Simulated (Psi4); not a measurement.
Someone meant to run HF/6-31G (Psi4) on C4H6O3, charge -1, doublet, geometry from GFN2-xTB (a state made from the parent by changing its charge; the spin is typed, not shown lowest) (a gas-phase anion, which may not be bound at this level).

Here is a job for Psi4.
```
memory 2 GB

molecule {
-1 2
C     2.31764323   -0.26575108    0.24984120
C     2.31764323   -0.26575108    0.24984120
C     0.94254738   -0.15006165   -0.41144526
C    -0.02381764   -1.29657409    0.01109014
O    -1.05349575   -0.67440840    0.70285114
C    -1.12324622    0.71064637    0.21064008
O    -1.96828180    1.01699107   -0.67778709
O     0.30022959    1.01881462   -0.00897010
H     2.19966132   -0.28107632    1.33099408
H     2.92681969    0.59447649   -0.02087336
H     2.81909338   -1.17751431   -0.07441040
H     1.07334601   -0.16343727   -1.51219353
H    -0.39783032   -1.82807985   -0.88282779
H     0.47253331   -2.02510430    0.66980260
}

set {
  basis 6-31g
  reference uhf
}

energy('scf')
print_variables()
```

Output, abridged:

```
Traceback (most recent call last):
  File "psi4", line 375, in <module>
  File "<string>", line 15, in <module>
  File "site-packages/psi4/driver/molutil.py", line 285, in geometry
  File "site-packages/qcelemental/molparse/from_string.py", line 277, in from_string
  File "site-packages/qcelemental/molparse/from_arrays.py", line 97, in from_input_arrays
  File "site-packages/qcelemental/molparse/from_arrays.py", line 352, in from_arrays
  File "site-packages/qcelemental/molparse/from_arrays.py", line 612, in validate_and_fill_geometry

qcelemental.exceptions.ValidationError: Following atoms are too close: [(0, np.int64(1), np.float64(0.0))]

Printing out the relevant lines from the Psithon --> Python processed input file:
    from psi4.driver.wrapper_database import database, db, DB_RGT, DB_RXN
    from psi4.driver.wrapper_autofrag import auto_fragments
    psi4_io = core.IOManager.shared_object()
    core.set_memory_bytes(2000000000)

--> geometry("""
    -1 2
    C     2.31764323   -0.26575108    0.24984120
    C     2.31764323   -0.26575108    0.24984120
    C     0.94254738   -0.15006165   -0.41144526
    C    -0.02381764   -1.29657409    0.01109014

!---------------------------------------------------------------------!
!                                                                     !
!  Following atoms are too close: [(0, np.int64(1), np.float64(0.0))] !
!                                                                     !
!---------------------------------------------------------------------!
```

**Question.** Why isn't this the intended calculation, and what should change?

**Answer.** The line of atom 1 was pasted twice. The program stops before any SCF cycle: `qcelemental.exceptions.ValidationError: Following atoms are too close: [(0, np.int64(1), np.float64(0.0))]`. Mend: delete the second copy.
```diff
 -1 2
-C     2.31764323   -0.26575108    0.24984120
```
The mended run converges to -379.30673 Eh.
